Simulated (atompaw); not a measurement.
**radon (Rn): one change to a PAW (atompaw) potential, before and after**

atompaw 4.2.0.5 input, output lines left out:

```
Rn 86
LDA-PW scalarrelativistic loggrid 2001 logderivrange -5 5 251
6 6 5 4 0 0
6 1 4
0 0 0
c
c
c
c
c
v
c
c
c
c
v
c
c
c
c
1
1.95 1.75 1.65 1.25
y
1.55
n
y
-1.5
n
custom polynom gramschmidtortho besselshape
2 -0.5 ultrasoft
1.85
1.85
1.95
1.95
```

Change: all radii scaled by about 1.31 (s 2.42, p 2.54 bohr); local potential ultrasoft scheme with l = 2 at -0.5 Ry, radius 2.16 bohr; augmentation besselshape compensation charge, radius 2.28 bohr; PAW radius 2.54 bohr; waves and projectors: custom polynom gramschmidtortho; core correction smooth core density matched at 1.62 bohr.

Cutoffs: the cutoffs (Ry, on a coarse ladder) from which the occupation-weighted sum of valence levels, in a spherical-Bessel basis at the reference potential, stays within 10 and 1 mRy of its value at 400 Ry; they do not see the model core or the augmentation charge, which bear on the density cutoff.

What does the change do?

The potential gets softer (21 Ry and 35 Ry → 8 Ry and 12 Ry); the bound ghost in p disappears. A larger radius leaves more room for a smooth pseudo-wave, so fewer plane waves are needed.

```tsv
quantity	base	changed
cutoff, loose	21 Ry	8 Ry
cutoff, tight	35 Ry	12 Ry
loose cutoff by channel (10 mRy a level)	s 15 Ry, p 18 Ry	s 6 Ry, p 6 Ry
bound ghosts	p	none
lowest overlap eigenvalue by channel	s 0.09, p 0.37	s 0.09, p 0.35
```

 A true bound ghost makes a file unfit for plane-wave use even where its test errors are small: the radial tests pick states by their node count and pass the ghost by. The cutoffs see the waves, projectors and local potential, not the compensation charge or the core.

Time and hardware: two timed runs behind this took 13 s of wall time each, on one thread (processor not recorded).
